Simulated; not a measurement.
The numbers below are computed, except where a source is named.
All-electron atom: Mc I in [Rn] 5f14 6d10 7s2 7p3 (a chosen configuration; the ground configuration is not known). Code: a radial shooting solver on a logarithmic mesh with Libxc functionals. Model: Dirac Kohn-Sham, exchange-only PBE, spin-unpolarised, spherical densities, finite nucleus; open shells are shared between the two j in proportion to 2j + 1; Fermi nuclear charge, rms radius 6.1 fm (estimated from 0.836 A^(1/3) + 0.57 fm).

Spin-orbit splittings of the eigenvalues, e(l+1/2) - e(l-1/2), with zeta = 2 splitting/(2l+1) and mean radii in bohr:

shell  occ.  splitting (eV)  zeta (eV)  <r> j=l-1/2  <r> j=l+1/2
2p        6           12650       8432      0.02928      0.04324
3p        6            3072       2048      0.09357       0.1185
3d       10           505.9      202.4       0.1008       0.1074
4p        6           883.1      588.8       0.2133       0.2584
4d       10           138.2      55.26       0.2494       0.2611
4f       14           41.01      11.72       0.2401       0.2455
5p        6           257.8      171.9       0.4353       0.5223
5d       10           35.76      14.31       0.5489       0.5740
5f       14           7.935      2.267       0.6503       0.6656
6p        6           57.41      38.27       0.9149        1.137
6d       10           4.915      1.966        1.421        1.525
7p        3           5.009      3.339        2.529        3.787

Timing: the calculation behind this took 0.22 s of wall time on one thread of Arm Neoverse V2. The host was shared, so the time is rough.
